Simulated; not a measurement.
# Molecular dynamics of F₄GeH₃N

Input:

```yaml
crystal:
  periodic: [false, false, false]
  atoms:
    - { symbol: Ge, position_ang: [-0.67217, -0.42386, -0.169027] }
    - { symbol: F, position_ang: [1.035291, -1.277996, 0.779394] }
    - { symbol: F, position_ang: [-0.403468, -1.596932, -1.414611] }
    - { symbol: F, position_ang: [-1.531715, -0.878836, 1.264216] }
    - { symbol: F, position_ang: [-1.903876, 0.54915, -0.94788] }
    - { symbol: H, position_ang: [1.294728, -0.203245, 0.600622] }
    - { symbol: "N", position_ang: [0.717206, 0.887875, 0.063594] }
    - { symbol: H, position_ang: [0.41681, 1.673553, 0.657398] }
    - { symbol: H, position_ang: [1.046995, 1.27019, -0.833705] }
basis:
  gaussian: { orbitals: def2-SVP }
hamiltonian:
  xc: pbe
md:
  timestep: 0.5
  n_steps: 200
  ensemble: nve
  temperature: 300.0
  initial_velocities: maxwell_boltzmann
  seed: 6893
```

Launched with:

```bash
$ dft run input.yaml --threads 2 --pin off --max-ram 3072MiB --backend cpu --events-out ev --progress --plain --runs-dir out
```

It starts at the highest image of a converged band, a first-order saddle point between two minima.

Output, in part (one step line in 4, the closing report, with atoms numbered from 0):

```
md step     0: t =     0.00 fs  T =   300.0 K  F+E_penalty+E_count = -68890.63835246 eV  E_kin = 0.271446 eV  conserved = -68890.36690647 eV  (27 SCF iters)
md step     4: t =     2.00 fs  T =   226.1 K  F+E_penalty+E_count = -68890.57008942 eV  E_kin = 0.204591 eV  conserved = -68890.36549854 eV  (31 SCF iters)
md step     8: t =     4.00 fs  T =   218.0 K  F+E_penalty+E_count = -68890.56326034 eV  E_kin = 0.197295 eV  conserved = -68890.36596563 eV  (32 SCF iters)
md step    12: t =     6.00 fs  T =   198.0 K  F+E_penalty+E_count = -68890.54545302 eV  E_kin = 0.179118 eV  conserved = -68890.36633522 eV  (32 SCF iters)
md step    16: t =     8.00 fs  T =   155.5 K  F+E_penalty+E_count = -68890.50620048 eV  E_kin = 0.140732 eV  conserved = -68890.36546828 eV  (32 SCF iters)
md step    20: t =    10.00 fs  T =   194.3 K  F+E_penalty+E_count = -68890.54241532 eV  E_kin = 0.175840 eV  conserved = -68890.36657557 eV  (31 SCF iters)
md step    24: t =    12.00 fs  T =   134.4 K  F+E_penalty+E_count = -68890.48683268 eV  E_kin = 0.121573 eV  conserved = -68890.36526015 eV  (31 SCF iters)
md step    28: t =    14.00 fs  T =   197.6 K  F+E_penalty+E_count = -68890.54504702 eV  E_kin = 0.178760 eV  conserved = -68890.36628677 eV  (31 SCF iters)
md step    32: t =    16.00 fs  T =   200.3 K  F+E_penalty+E_count = -68890.54720314 eV  E_kin = 0.181198 eV  conserved = -68890.36600468 eV  (31 SCF iters)
md step    36: t =    18.00 fs  T =   214.0 K  F+E_penalty+E_count = -68890.55975914 eV  E_kin = 0.193638 eV  conserved = -68890.36612144 eV  (29 SCF iters)
md step    40: t =    20.00 fs  T =   240.5 K  F+E_penalty+E_count = -68890.58376472 eV  E_kin = 0.217652 eV  conserved = -68890.36611248 eV  (31 SCF iters)
md step    44: t =    22.00 fs  T =   236.5 K  F+E_penalty+E_count = -68890.57974418 eV  E_kin = 0.214006 eV  conserved = -68890.36573866 eV  (31 SCF iters)
md step    48: t =    24.00 fs  T =   270.7 K  F+E_penalty+E_count = -68890.61156530 eV  E_kin = 0.244940 eV  conserved = -68890.36662481 eV  (31 SCF iters)
md step    52: t =    26.00 fs  T =   194.3 K  F+E_penalty+E_count = -68890.54119883 eV  E_kin = 0.175827 eV  conserved = -68890.36537181 eV  (32 SCF iters)
md step    56: t =    28.00 fs  T =   224.8 K  F+E_penalty+E_count = -68890.56991952 eV  E_kin = 0.203446 eV  conserved = -68890.36647387 eV  (31 SCF iters)
md step    60: t =    30.00 fs  T =   203.4 K  F+E_penalty+E_count = -68890.55015580 eV  E_kin = 0.183998 eV  conserved = -68890.36615773 eV  (31 SCF iters)
md step    64: t =    32.00 fs  T =   150.9 K  F+E_penalty+E_count = -68890.50188876 eV  E_kin = 0.136578 eV  conserved = -68890.36531085 eV  (31 SCF iters)
md step    68: t =    34.00 fs  T =   225.8 K  F+E_penalty+E_count = -68890.57106214 eV  E_kin = 0.204263 eV  conserved = -68890.36679880 eV  (31 SCF iters)
md step    72: t =    36.00 fs  T =   188.7 K  F+E_penalty+E_count = -68890.53614351 eV  E_kin = 0.170712 eV  conserved = -68890.36543155 eV  (30 SCF iters)
md step    76: t =    38.00 fs  T =   228.5 K  F+E_penalty+E_count = -68890.57318417 eV  E_kin = 0.206795 eV  conserved = -68890.36638955 eV  (30 SCF iters)
md step    80: t =    40.00 fs  T =   246.6 K  F+E_penalty+E_count = -68890.58906893 eV  E_kin = 0.223147 eV  conserved = -68890.36592180 eV  (30 SCF iters)
md step    84: t =    42.00 fs  T =   259.3 K  F+E_penalty+E_count = -68890.60066361 eV  E_kin = 0.234618 eV  conserved = -68890.36604559 eV  (30 SCF iters)
md step    88: t =    44.00 fs  T =   279.1 K  F+E_penalty+E_count = -68890.61887215 eV  E_kin = 0.252494 eV  conserved = -68890.36637785 eV  (30 SCF iters)
md step    92: t =    46.00 fs  T =   260.7 K  F+E_penalty+E_count = -68890.60172865 eV  E_kin = 0.235861 eV  conserved = -68890.36586791 eV  (30 SCF iters)
md step    96: t =    48.00 fs  T =   248.1 K  F+E_penalty+E_count = -68890.59088261 eV  E_kin = 0.224503 eV  conserved = -68890.36637991 eV  (30 SCF iters)
md step   100: t =    50.00 fs  T =   204.5 K  F+E_penalty+E_count = -68890.55067835 eV  E_kin = 0.184992 eV  conserved = -68890.36568604 eV  (30 SCF iters)
md step   104: t =    52.00 fs  T =   217.3 K  F+E_penalty+E_count = -68890.56295850 eV  E_kin = 0.196650 eV  conserved = -68890.36630809 eV  (30 SCF iters)
md step   108: t =    54.00 fs  T =   199.2 K  F+E_penalty+E_count = -68890.54623974 eV  E_kin = 0.180224 eV  conserved = -68890.36601623 eV  (30 SCF iters)
md step   112: t =    56.00 fs  T =   211.9 K  F+E_penalty+E_count = -68890.55791600 eV  E_kin = 0.191773 eV  conserved = -68890.36614297 eV  (30 SCF iters)
md step   116: t =    58.00 fs  T =   208.8 K  F+E_penalty+E_count = -68890.55512044 eV  E_kin = 0.188954 eV  conserved = -68890.36616648 eV  (30 SCF iters)
md step   120: t =    60.00 fs  T =   194.5 K  F+E_penalty+E_count = -68890.54170638 eV  E_kin = 0.176019 eV  conserved = -68890.36568699 eV  (30 SCF iters)
md step   124: t =    62.00 fs  T =   245.3 K  F+E_penalty+E_count = -68890.58850771 eV  E_kin = 0.221942 eV  conserved = -68890.36656585 eV  (30 SCF iters)
md step   128: t =    64.00 fs  T =   223.3 K  F+E_penalty+E_count = -68890.56769365 eV  E_kin = 0.202078 eV  conserved = -68890.36561560 eV  (31 SCF iters)
md step   132: t =    66.00 fs  T =   277.9 K  F+E_penalty+E_count = -68890.61819202 eV  E_kin = 0.251493 eV  conserved = -68890.36669881 eV  (30 SCF iters)
md step   136: t =    68.00 fs  T =   248.4 K  F+E_penalty+E_count = -68890.59059832 eV  E_kin = 0.224726 eV  conserved = -68890.36587231 eV  (30 SCF iters)
md step   140: t =    70.00 fs  T =   230.4 K  F+E_penalty+E_count = -68890.57430472 eV  E_kin = 0.208430 eV  conserved = -68890.36587454 eV  (30 SCF iters)
md step   144: t =    72.00 fs  T =   243.3 K  F+E_penalty+E_count = -68890.58668667 eV  E_kin = 0.220175 eV  conserved = -68890.36651138 eV  (30 SCF iters)
md step   148: t =    74.00 fs  T =   202.5 K  F+E_penalty+E_count = -68890.54873739 eV  E_kin = 0.183264 eV  conserved = -68890.36547344 eV  (31 SCF iters)
md step   152: t =    76.00 fs  T =   249.1 K  F+E_penalty+E_count = -68890.59220443 eV  E_kin = 0.225366 eV  conserved = -68890.36683840 eV  (30 SCF iters)
md step   156: t =    78.00 fs  T =   197.1 K  F+E_penalty+E_count = -68890.54392782 eV  E_kin = 0.178318 eV  conserved = -68890.36560999 eV  (30 SCF iters)
md step   160: t =    80.00 fs  T =   211.6 K  F+E_penalty+E_count = -68890.55762602 eV  E_kin = 0.191446 eV  conserved = -68890.36617984 eV  (30 SCF iters)
md step   164: t =    82.00 fs  T =   211.2 K  F+E_penalty+E_count = -68890.55733595 eV  E_kin = 0.191131 eV  conserved = -68890.36620457 eV  (30 SCF iters)
md step   168: t =    84.00 fs  T =   214.8 K  F+E_penalty+E_count = -68890.56014511 eV  E_kin = 0.194323 eV  conserved = -68890.36582169 eV  (30 SCF iters)
md step   172: t =    86.00 fs  T =   263.8 K  F+E_penalty+E_count = -68890.60529286 eV  E_kin = 0.238693 eV  conserved = -68890.36659948 eV  (30 SCF iters)
md step   176: t =    88.00 fs  T =   246.5 K  F+E_penalty+E_count = -68890.58877525 eV  E_kin = 0.223029 eV  conserved = -68890.36574624 eV  (30 SCF iters)
md step   180: t =    90.00 fs  T =   281.9 K  F+E_penalty+E_count = -68890.62152852 eV  E_kin = 0.255042 eV  conserved = -68890.36648675 eV  (30 SCF iters)
md step   184: t =    92.00 fs  T =   247.5 K  F+E_penalty+E_count = -68890.58972174 eV  E_kin = 0.223932 eV  conserved = -68890.36578938 eV  (30 SCF iters)
md step   188: t =    94.00 fs  T =   258.5 K  F+E_penalty+E_count = -68890.60027036 eV  E_kin = 0.233874 eV  conserved = -68890.36639684 eV  (30 SCF iters)
md step   192: t =    96.00 fs  T =   228.0 K  F+E_penalty+E_count = -68890.57229129 eV  E_kin = 0.206262 eV  conserved = -68890.36602954 eV  (30 SCF iters)
md step   196: t =    98.00 fs  T =   210.7 K  F+E_penalty+E_count = -68890.55669785 eV  E_kin = 0.190653 eV  conserved = -68890.36604466 eV  (30 SCF iters)
md step   200: t =   100.00 fs  T =   215.7 K  F+E_penalty+E_count = -68890.56157161 eV  E_kin = 0.195198 eV  conserved = -68890.36637378 eV  (29 SCF iters)
Total energy: -68890.56160233 eV, -2531.6814431857 hartree
Atom 0 at    -0.798884    -0.297584    -0.237135 Å, force     0.279853     0.537447    -1.232275 eV/Å
Atom 1 at     1.637036    -1.603686     0.911881 Å, force    -0.067975     0.021795    -0.018602 eV/Å
Atom 2 at    -0.372533    -1.643521    -1.234963 Å, force    -0.056537     0.217156    -0.034150 eV/Å
Atom 3 at    -1.481478    -0.811504     1.206844 Å, force    -0.798959    -0.618131     1.443130 eV/Å
Atom 4 at    -2.070312     0.534381    -1.119294 Å, force     0.542731    -0.182568     0.217390 eV/Å
Atom 5 at     1.570689    -0.717291     0.551363 Å, force     0.154702     0.032728     0.041638 eV/Å
Atom 6 at     0.653555     0.727709     0.238772 Å, force     0.275887     1.134494    -0.177614 eV/Å
Atom 7 at     0.599992     1.107486     1.224172 Å, force    -0.149952    -0.338462    -1.111459 eV/Å
Atom 8 at     0.868117     1.503195    -0.448975 Å, force    -0.179751    -0.804459     0.871942 eV/Å
Dipole moment:     0.196589     0.914477    -0.008113 e Å
```

All steps were run. The conserved energy stayed within 0.21 meV per atom of its start (net change 0.059 meV per atom), so the integration is sound. A run of 0.1 ps of so small a system gives no equilibrium averages. The orbitals stay closed-shell, which can raise the energy where a bond breaks towards radicals; this wasn't checked here.

Between its relaxed ends the band would form F2–H6 and break Ge1–F2, H6–N7. These pairs go: F2–H6 1.12 → 0.96 Å, Ge1–F2 2.13 → 2.99 Å, H6–N7 1.35 → 1.74 Å. In the last frame they stand as after the step (other bonds may differ from the relaxed reactants and products). It ends as F3GeH2N + FH. Pairs count as bonded within 1.25 times the sum of covalent radii (0.12 Å more for H–H).

Last frame:

```xyz
9
Properties=species:S:1:pos:R:3
Ge -0.799 -0.298 -0.237
F 1.637 -1.604 0.912
F -0.372 -1.643 -1.235
F -1.482 -0.811 1.207
F -2.070 0.534 -1.119
H 1.571 -0.717 0.551
N 0.654 0.728 0.239
H 0.600 1.107 1.224
H 0.868 1.503 -0.449
```

Time of the run: 7.8 min on 2 threads of Intel(R) Xeon(R) Platinum 8175M CPU @ 2.50GHz (Skylake/Cascade Lake), on a shared host, peak memory 0.19 GiB.
